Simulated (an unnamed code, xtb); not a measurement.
One start, two levels: isotetrasilane (intended: SMILES [SiH3][SiH]([SiH3])[SiH3]), torsions set: Si1-Si2-Si3-H9 = 120 deg, Si1-Si2-Si4-H12 = -60 deg.

```xyz
14

Si    -2.2229    -0.1409     0.0233
Si     0.0114     0.4115     0.3772
Si     1.0180     1.2679    -1.5397
Si     1.2043    -1.3402     1.3345
H     -3.0218     0.9589    -0.5207
H     -2.3268    -1.2417    -0.9384
H     -2.9154    -0.5867     1.2352
H      0.0134     1.5123     1.3722
H      1.5322     2.6292    -1.3692
H      0.0506     1.3283    -2.6386
H      2.1413     0.4620    -2.0241
H      0.6854    -1.7628     2.6374
H      1.2301    -2.5455     0.5005
H      2.6005    -0.9518     1.5506
```
Charge 0, spin multiplicity 1.

With GFN2-xTB in xtb the first stationary point (minimum) lies 0.27 kcal/mol below the start; the intended bonds are there; point group Cs as detected, which reflects only the very soft SiH3 torsions stopping slightly off the ideal staggered positions.

**Question.** What does PBE0-D3(BJ)/def2-TZVP, restricted (unnamed code) give from the same start?

**Answer.** The same connectivity: the first stationary point (minimum) lies 3.38 kcal/mol below the start; the intended bonds are there; point group C3v.
Bond lengths (Å): Si1–Si2 2.337, Si1–H5 1.488, Si1–H6 1.488, Si1–H7 1.488, Si2–Si3 2.337, Si2–Si4 2.337, Si2–H8 1.492, Si3–H9 1.488, Si3–H10 1.488, Si3–H11 1.488, Si4–H12 1.488, Si4–H13 1.488, Si4–H14 1.488; angles (°): Si2–Si1–H5 110.8, Si2–Si1–H6 109.1, Si2–Si1–H7 110.8, H5–Si1–H6 108.6, H5–Si1–H7 108.8, H6–Si1–H7 108.6, Si1–Si2–Si3 109.6, Si1–Si2–Si4 109.6, Si1–Si2–H8 109.4, Si3–Si2–Si4 109.6, Si3–Si2–H8 109.4, Si4–Si2–H8 109.3, Si2–Si3–H9 110.8, Si2–Si3–H10 110.8 (the first ones only).  Bonds are judged by distance (1.2 times the sum of covalent radii, 1.32 for bridging hydrogen, 1.5 where pieces are held stiffly; atoms across a flat four-ring of two O, N, S or halogen bridges, and doubly bridged s-block atoms, are not joined).
